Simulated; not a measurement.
Program: an electronic-structure code.

The input (input.yaml):

```yaml
crystal:
  periodic: [false, false, false]
  atoms:
    - { symbol: B, position_ang: [0.490237, 2.60636, -0.312131] }
    - { symbol: Si, position_ang: [-0.33882, 1.104594, 0.064175] }
    - { symbol: C, position_ang: [0.484718, -0.507386, 0.128273] }
    - { symbol: Si, position_ang: [-0.259387, -2.016465, 0.11695] }
    - { symbol: H, position_ang: [1.027035, 3.639037, -0.316904] }
    - { symbol: H, position_ang: [-1.769062, 1.065933, -0.129756] }
    - { symbol: H, position_ang: [1.573091, -0.479387, 0.195694] }
    - { symbol: H, position_ang: [0.481955, -3.248424, 0.206466] }
    - { symbol: H, position_ang: [-1.689758, -2.164252, 0.047232] }
basis:
  gaussian: { orbitals: STO-3G }
hamiltonian:
  xc: pbe0
neb:
  order_check: false
  images: 5
  f_tol: 0.03
  max_iterations: 8
  final_atoms:
    - { symbol: B, position_ang: [-0.44744402, 2.10897712, -0.76229254] }
    - { symbol: Si, position_ang: [0.39176561, 1.19606758, 0.47071324] }
    - { symbol: C, position_ang: [0.4373162, -0.60521081, 0.65638021] }
    - { symbol: Si, position_ang: [-0.28918171, -1.78622549, -0.29709506] }
    - { symbol: H, position_ang: [-0.98818151, 2.73877733, -1.57581448] }
    - { symbol: H, position_ang: [1.11809264, 1.94899868, 1.46491806] }
    - { symbol: H, position_ang: [1.02371187, -0.94774604, 1.510967] }
    - { symbol: H, position_ang: [-0.15867806, -3.19310091, -0.01740073] }
    - { symbol: H, position_ang: [-1.08739201, -1.46052746, -1.45037668] }
  initial_path:
    images:
      - { positions_ang: [[0.490237, 2.60636, -0.312131], [-0.33882, 1.104594, 0.064175], [0.484718, -0.507386, 0.128273], [-0.259387, -2.016465, 0.11695], [1.027035, 3.639037, -0.316904], [-1.769062, 1.065933, -0.129756], [1.573091, -0.479387, 0.195694], [0.481955, -3.248424, 0.206466], [-1.689758, -2.164252, 0.047232]] }
      - { positions_ang: [[0.39765852, 2.5545021, -0.49777232], [-0.29839385, 1.14648036, 0.18120016], [0.46195343, -0.50878152, 0.28019358], [-0.22771334, -2.00071915, 0.00384921], [0.94019631, 3.53971392, -0.66415677], [-1.62571355, 1.17262997, 0.36843372], [1.45180554, -0.52876085, 0.56901084], [0.43055239, -3.27407059, 0.14073637], [-1.53033645, -2.10098424, -0.38149579]] }
      - { positions_ang: [[0.30508004, 2.5026442, -0.68341364], [-0.2579677, 1.18836672, 0.29822533], [0.43918886, -0.51017704, 0.43211416], [-0.19603967, -1.9849733, -0.10925158], [0.85335762, 3.44039083, -1.01140954], [-1.48236509, 1.27932694, 0.86662345], [1.33052007, -0.5781347, 0.94232767], [0.37914977, -3.29971717, 0.07500674], [-1.37091489, -2.03771648, -0.81022359]] }
      - { positions_ang: [[0.21250155, 2.45078631, -0.86905495], [-0.21754156, 1.23025307, 0.41525049], [0.41642429, -0.51157256, 0.58403473], [-0.16436601, -1.96922745, -0.22235237], [0.76651893, 3.34106775, -1.35866231], [-1.33901664, 1.38602391, 1.36481317], [1.20923461, -0.62750855, 1.31564451], [0.32774716, -3.32536376, 0.0092771], [-1.21149334, -1.97444873, -1.23895138]] }
      - { positions_ang: [[-0.00748031, 2.33684991, -0.83346748], [-0.01443917, 1.21885791, 0.43373807], [0.42338826, -0.54278531, 0.60814989], [-0.20597125, -1.90822679, -0.2472666], [0.18161878, 3.14030428, -1.43104637], [-0.51998021, 1.57368217, 1.39818147], [1.1473937, -0.73425438, 1.38075201], [0.16560542, -3.28127614, 0.00038449], [-1.17012623, -1.80314164, -1.30942648]] }
      - { positions_ang: [[-0.22746216, 2.22291352, -0.79788001], [0.18866322, 1.20746274, 0.45222565], [0.43035223, -0.57399806, 0.63226505], [-0.24757648, -1.84722614, -0.27218083], [-0.40328136, 2.9395408, -1.50343043], [0.29905621, 1.76134043, 1.43154976], [1.08555279, -0.84100021, 1.4458595], [0.00346368, -3.23718853, -0.00850812], [-1.12875912, -1.63183455, -1.37990158]] }
      - { positions_ang: [[-0.44744402, 2.10897712, -0.76229254], [0.39176561, 1.19606758, 0.47071324], [0.4373162, -0.60521081, 0.65638021], [-0.28918171, -1.78622549, -0.29709506], [-0.98818151, 2.73877733, -1.57581448], [1.11809264, 1.94899868, 1.46491806], [1.02371187, -0.94774604, 1.510967], [-0.15867806, -3.19310091, -0.01740073], [-1.08739201, -1.46052746, -1.45037668]] }
  n_images: 5
```

Run as:

```bash
$ dft run input.yaml --threads 1 --pin off --max-ram 2048MiB --backend cpu --events-out ev --progress --plain --runs-dir out
```

Does this input run?

The program refused the input.

```
Error: YAML parse error: error: line 41 column 3: unknown field `n_images`, expected one of images, spring, climbing, order_check, relax_end_points, f_tol, exx_force_gate, max_iterations, max_displacement, density_extrapolation, optimiser, initial_path, freeze_fraction, magnetization_jump, magnetization_bend, levels_near_fermi, parallel_images, constraints, final_atoms
  --> <input>:41:3
   |
39 |       - { positions_ang: [[-0.22746216, 2.22291352, -0.79788001], […
40 |       - { positions_ang: [[-0.44744402, 2.10897712, -0.76229254], […
41 |   n_images: 5
   |   ^ unknown field `n_images`, expected one of images, spring, climbing, order_check, relax_end_points, f_tol, exx_force_gate, max_iterations, max_displacement, density_extrapolation, optimiser, initial_path, freeze_fraction, magnetization_jump, magnetization_bend, levels_near_fermi, parallel_images, constraints, final_atoms
```

Run time: the PBE0/STO-3G path search behind this (9 atoms in its input) lasted 0.01 s of wall time on one thread of AMD EPYC 9R45 (Zen 5). The host was shared with other jobs. The program was a development build.
